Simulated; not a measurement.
Q: Species: U45+. Configuration: [Kr] 4d10 4f1. Calculated with a radial shooting solver on a logarithmic mesh with Libxc functionals: Dirac Kohn-Sham, PBE, spin-unpolarised, spherical densities, point nucleus; open shells are shared between the two j in proportion to 2j + 1. Some entries of the table are withheld. Estimate them.

orbital      occ.  eigenvalue (eV)  <1/r> (bohr^-1)  <r^2> (bohr^2)
1s1/2           2              (1)            123.1       0.0002613
2s1/2           2        -23654.23            31.09        0.003852
2p1/2           2        -22874.42            30.96        0.002656
2p3/2           4        -19044.93            22.79        0.003822
3s1/2           2        -7457.998            11.38         0.02462
3p1/2           2        -7109.797            11.26         0.02212
3p3/2           4        -6214.504            9.112         0.02799
3d3/2           4        -5672.414            8.992         0.02097
3d5/2           6        -5490.655            8.560         0.02252
4s1/2           2        -3197.761            5.208          0.1031
4p1/2           2        -3042.033            5.113          0.1012
4p3/2           4        -2767.638            4.379          0.1211
4d3/2           4        -2526.172              (2)          0.1143
4d5/2           6        -2471.523              (3)          0.1199
4f5/2    0.428571        -2179.371              (4)         0.09907
4f7/2    0.571429        -2162.903              (5)          0.1012

A: 
(1) 1s1/2 eigenvalue (eV): -117857.5
(2) 4d3/2 <1/r> (bohr^-1): 4.247
(3) 4d5/2 <1/r> (bohr^-1): 4.099
(4) 4f5/2 <1/r> (bohr^-1): 3.908
(5) 4f7/2 <1/r> (bohr^-1): 3.853

Timing: the run behind this took 0.12 s (wall time) on one thread (processor not recorded).
